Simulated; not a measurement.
Reactions of `N[SiH]([AlH2])[SiH3]`.

Computed with an electronic-structure code on PBE0-D4/def2-TZVP structures; ΔE is electronic, products minus reactants. CCSD(T)/CBS adds triple-zeta CCSD(T) − MP2 to the extrapolated MP2 energy (def2 sets, frozen cores). This one scheme is used for every species. For Br, Ga outer-core shells are correlated without core-valence functions, which leaves a few kJ/mol of doubt a bond. Scalar relativity is left out up to krypton. Each species was taken in one conformer, which may not be the lowest. Close contacts that the SMILES don't draw, and that count in the energies: Cl···Al 2.56 Å in `[AlH2][SiH]([SiH3])CCl`.

Order these by ΔE at CCSD(T)/CBS, lowest first. (An estimate is asked.)
A. `N[SiH]([AlH2])[SiH3]` + `NCS` → `NC[S][AlH2]` + `N[SiH2][SiH3]`
B. `N[SiH]([AlH2])[SiH3]` + SiH₄ → `[AlH2][SiH]([SiH3])[SiH3]` + NH₃
C. `N[SiH]([AlH2])[SiH3]` + `[NH2][GaH][Br]` → `[AlH2][SiH2][SiH3]` + `[NH2][Ga]([NH2])[Br]`
D. `N[SiH]([AlH2])[SiH3]` + `CCl` → `[AlH2][SiH]([SiH3])CCl` + NH₃
E. `N[SiH]([AlH2])[SiH3]` + silanol → `[AlH2][SiH]([SiH3])O[SiH3]` + NH₃
F. `N[SiH]([AlH2])[SiH3]` + `N=C1C[SiH2]1` → `[SiH3]/N=C1\C[SiH2]1` + `N[SiH2][AlH2]`
G. `N[SiH]([AlH2])[SiH3]` + `O[SiH](O)O` → `O[SiH](O)[O][AlH2]` + `N[SiH2][SiH3]`

G (-40.2 kcal/mol), A (-29.3 kcal/mol), E (-15.3 kcal/mol), F (-8.3 kcal/mol), C (-3.5 kcal/mol), B (+0.2 kcal/mol), D (+2.6 kcal/mol).

Largest T1 diagnostic: 0.014, for `[SiH3]/N=C1\C[SiH2]1`.

Wall-clock times of runs on species here (4 to 14 atoms): PBE0-D4/def2-TZVP relaxation (19 runs), 2 to 71 s each; PBE0-D4/def2-TZVP vibrational analysis (14 runs), 7.5 s to 3.1 min each. They ran on 2 to 4 threads of various AMD EPYC, Arm Neoverse and Intel Xeon processors (where recorded). Some hosts were shared, and the program was a development build.
